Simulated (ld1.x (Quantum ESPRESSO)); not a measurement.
## Configuration tests for plutonium (PAW)

* Element: plutonium
* Generator: ld1.x (Quantum ESPRESSO) 7.5
* Type: PAW
* Functional: PBEsol
* Relativity: scalar-relativistic
* Frozen core: [Xe] 4f14 5d10
* Valence charge: 16
* Reference configuration: 5f6 6s2 6p6 6d0 7s1.5 7p0 (charge +0.5)
* Partial waves: 6s (bound): rcut 1.80, rcutus 2.10 bohr; 7s (bound): rcut 1.80, rcutus 2.10 bohr; 6p (bound): rcut 2.50, rcutus 2.85 bohr; 7p (bound, empty): rcut 2.50, rcutus 2.85 bohr; 6d (bound, empty): rcut 2.65, rcutus 2.80 bohr; 6d channel at 1.1 Ry: rcut 2.65, rcutus 2.80 bohr; 5f (bound): rcut 1.40, rcutus 1.80 bohr; 5f channel at 0.95 Ry: rcut 1.40, rcutus 1.80 bohr
* Local potential: all-electron potential smoothed inside 1.45 bohr (lloc = -1)
* Core correction: Bessel-smoothed model core inside 1.60 bohr
* Augmentation charge: BESSEL, radius 1.50 bohr

Energies are relative to the spin-unpolarised reference configuration 5f6 6s2 6p6 6d0 7s1.5 7p0; without spin polarisation the order of configurations can differ from experiment. Not all tests gave a result: test run stopped at test 4 of 7 (negative rho).

Its overlap operator is not positive definite in a basis up to 400 Ry (lowest eigenvalue p -0.31, d -1.28), so the file is unfit for use: the generalised eigenproblem breaks down once the basis is large enough, and its test numbers describe a broken file.

```tsv
valence configuration	charge	ΔE all-electron (eV)	error AE − PS (meV)
5f6 6s2 6p6 6d0 7s2 7p0	0	-2.546	+2.2
5f6 6s2 6p6 6d0 7s1 7p0	+1	3.809	-3.3
5f6 6s2 6p6 6d0 7s0 7p0	+2	15.458	-13
```

Levels in the configuration 5f6 6s2 6p6 6d0 7s0 7p0:

```json
{"level": "5f", "all-electron (eV)": "-15.228", "pseudo (eV)": "-15.266"}
{"level": "6s", "all-electron (eV)": "-62.480", "pseudo (eV)": "-62.508"}
{"level": "6p", "all-electron (eV)": "-35.775", "pseudo (eV)": "-35.789"}
```

Note: ghost state, extra bound levels that the all-electron valence spectrum of the same l lacks: s at -239.5 eV (p, d not tested). A true bound ghost makes a file unfit for plane-wave use.

The calculation behind this took 3.8 s of wall time on one thread (processor not recorded).
